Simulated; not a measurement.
CH3F2GaSe, SMILES `[F][Ga]([F])[CH2][SeH]`, relaxed with RKS PBE0-D4/def2-TZVP from a GFN2-xTB geometry. The force threshold is 0.005 eV/Å; the program also tests the step.

Total charge 0; spin multiplicity 1.

Start:

```xyz
8

F    -1.911   -0.400   -1.573
Ga   -0.235    0.073   -1.341
F     0.631    0.681   -2.760
C     0.685   -0.045    0.534
Se   -0.396   -0.858    1.903
H     1.576   -0.658    0.392
H     0.983    0.966    0.812
H    -1.333    0.241    2.033
```

| step | energy (eV) | largest force (eV/Å) | largest move (Å) |
| --- | --- | --- | --- |
| 1 | -124231.4059 | 1.181 | 0.000 |
| 2 | -124231.5430 | 0.539 | 0.069 |
| 3 | -124231.5628 | 0.414 | 0.098 |
| 4 | -124231.5784 | 0.202 | 0.069 |
| 5 | -124231.5950 | 0.135 | 0.195 |
| 6 | -124231.6056 | 0.062 | 0.178 |
| 7 | -124231.6132 | 0.393 | 0.196 |
| 8 | -124231.6258 | 0.397 | 0.105 |
| 9 | -124231.6340 | 0.239 | 0.096 |
| 10 | -124231.6390 | 0.229 | 0.123 |
| 11 | -124231.6423 | 0.305 | 0.143 |
| 12 | -124231.6564 | 0.160 | 0.200 |
| 13 | -124231.6608 | 0.108 | 0.057 |
| 14 | -124231.6629 | 0.142 | 0.123 |
| 15 | -124231.6645 | 0.058 | 0.015 |
| 16 | -124231.6649 | 0.019 | 0.018 |
| 17 | -124231.6650 | 0.024 | 0.025 |
| 18 | -124231.6651 | 0.011 | 0.005 |
| 19 | -124231.6651 | 0.009 | 0.002 |
| 20 | -124231.6651 | 0.004 | 0.003 |

End:

```xyz
8

F    -1.807    0.817   -1.343
Ga   -0.196    0.165   -1.164
F     0.358   -0.652   -2.600
C     0.754    0.239    0.519
Se   -0.156   -1.157    1.572
H     1.782   -0.104    0.407
H     0.735    1.189    1.047
H    -1.470   -0.497    1.562
```

Run time 110 s (4 threads of an Arm Neoverse V2 on a shared host); peak host memory 0.69 GiB.
